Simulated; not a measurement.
The first iterations of a band of CH5BClF2N (11 atoms, charge 0, multiplicity 1).

Theory: RKS PBE-D4/def2-SVP.

```yaml
movable_images: 7
climbing_image: yes
spring: 5.0 eV/Å²
optimiser: fire
start_path: through a guess of the saddle point
force_threshold: 0.05 eV/Å
iteration_limit: 60
end_points: relaxed
```

First end point:

```xyz
11
Properties=species:S:1:pos:R:3
B 0.075 -0.204 0.058
F -0.530 0.788 0.802
Cl 1.746 0.268 -0.577
F -0.743 -0.750 -0.910
N 0.262 -1.463 1.168
H -0.387 -2.185 0.820
C 1.598 -2.040 1.437
H 2.015 -2.432 0.492
H 2.269 -1.234 1.785
H 1.537 -2.847 2.194
H -0.158 -1.088 2.033
```

Last end point:

```xyz
11
Properties=species:S:1:pos:R:3
B 0.334 -0.631 -0.341
F -0.635 0.398 2.127
Cl 1.682 0.468 -0.648
F -0.784 -0.518 -1.064
N 0.409 -1.646 0.655
H -0.349 -2.337 0.636
C 1.596 -2.052 1.400
H 2.068 -2.958 0.964
H 2.337 -1.232 1.370
H 1.351 -2.262 2.461
H -0.326 -0.417 1.741
```

| iteration | highest image above the first end (eV) | largest band force component (eV/Å) |
| --- | --- | --- |
| 1 | 5.090 | 7.165 |
| 2 | 3.799 | 4.860 |
| 3 | 2.719 | 3.933 |
| 4 | 2.600 | 3.140 |
| 5 | 2.421 | 2.382 |
| 6 | 2.320 | 2.480 |
| 7 | 2.296 | 2.430 |
| 8 | 2.252 | 2.328 |
| 9 | 2.192 | 2.176 |
| 10 | 2.122 | 1.990 |
| 11 | 2.046 | 1.777 |
| 12 | 1.969 | 1.520 |
| 13 | 1.889 | 1.127 |
| 14 | 1.812 | 1.016 |
| 15 | 1.740 | 0.810 |
| 16 | 1.669 | 0.679 |
| 17 | 1.659 | 0.529 |
| 18 | 1.640 | 0.540 |
| 19 | 1.633 | 0.510 |
| 20 | 1.620 | 0.801 |

Problem. Does the band converge within its limit, and where does its top end?

Solution. It did not converge within its limit. It ended after 60 iterations with the highest image 1.575 eV above the first end. The band didn't meet its force threshold, so its energies are provisional: the largest band force was still 0.09 eV/Å, and over the last iterations the top stayed at 1.58 eV. The orbitals stay closed-shell, which can raise the energy where a bond breaks towards radicals; this wasn't checked here.

The run took 7.8 min on 4 threads of Arm Neoverse V1, on a shared host, peak memory 0.16 GiB.
